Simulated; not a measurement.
The numbers below are computed, except where a source is named.
Species: Pr I. Configuration: [Kr] 4d10 4f3 5s2 5p5.5 6s2 7s0.5 (fractional occupations, a model configuration).

Level of theory: Dirac Kohn-Sham, PBEsol, spin-unpolarised, spherical densities, finite nucleus; open shells are shared between the two j in proportion to 2j + 1; Fermi nuclear charge, rms radius 4.8919 fm (a radial shooting solver on a logarithmic mesh with Libxc functionals).

Energy parts (hartree):
total: -9238.2847
kinetic: 9934.9639
electron-nucleus: -22537.8911
Hartree: 3577.6713
exchange-correlation: -213.0287

Orbitals (lengths in bohr, moments of r in powers of bohr; <r^-3> diverges for s and p1/2; r(max) is where P^2 peaks; r(90%) holds 90 % of the orbital's charge):
orbital,occ.,eigenvalue (hartree),r(max),<r^4>,<r^-3>,r(90%)
1s1/2,2,-1534.640,0.01542,1.648e-06,-,0.0435
2s1/2,2,-246.9125,0.08744,0.0002693,-,0.159
2p1/2,2,-233.4080,0.06652,0.0001689,-,0.142
2p3/2,4,-215.6981,0.07187,0.0002123,7506,0.150
3s1/2,2,-53.36500,0.2494,0.01089,-,0.400
3p1/2,2,-47.61598,0.2361,0.01008,-,0.393
3p3/2,4,-44.10779,0.2477,0.01199,1528,0.411
3d3/2,4,-34.06240,0.1986,0.009076,251.9,0.384
3d5/2,6,-33.30591,0.2018,0.009577,228.2,0.389
4s1/2,2,-10.70714,0.5794,0.2794,-,0.895
4p1/2,2,-8.55605,0.5878,0.3269,-,0.933
4p3/2,4,-7.79952,0.6126,0.3876,330.4,0.973
4d3/2,4,-4.26606,0.6314,0.5996,45.14,1.09
4d5/2,6,-4.13340,0.6396,0.6338,40.46,1.10
5s1/2,2,-1.56280,1.350,9.454,-,2.16
5p1/2,1.83333,-0.98515,1.479,16.13,-,2.47
5p3/2,3.66667,-0.87954,1.550,19.80,45.66,2.60
6s1/2,2,-0.18746,3.621,553.4,-,5.97
4f5/2,1.28571,-0.18494,0.6896,10.60,4.443,2.00
4f7/2,1.71429,-0.17205,0.6949,11.64,4.297,2.04
6p1/2,0,-0.09200,4.441,1666,-,7.83
6p3/2,0,-0.08299,4.643,2104,3.914,8.32
7s1/2,0.5,-0.03175,11.06,33400,-,16.6

The highest occupied level is 7s1/2 at -0.864 eV. The configuration is held as typed, so some empty levels lie below it. The density falls to 0.001 e/bohr^3 at r = 5.22 bohr. Summed over all electrons, <r^2> = 156.4 bohr^2, which gives a Langevin (diamagnetic) susceptibility term of -124 x 10^-6 cm^3/mol. The electron density at the nucleus is 4.163e+05 e/bohr^3.

Time and hardware: the run behind this needed 0.23 s (wall time) on one thread (processor not recorded).
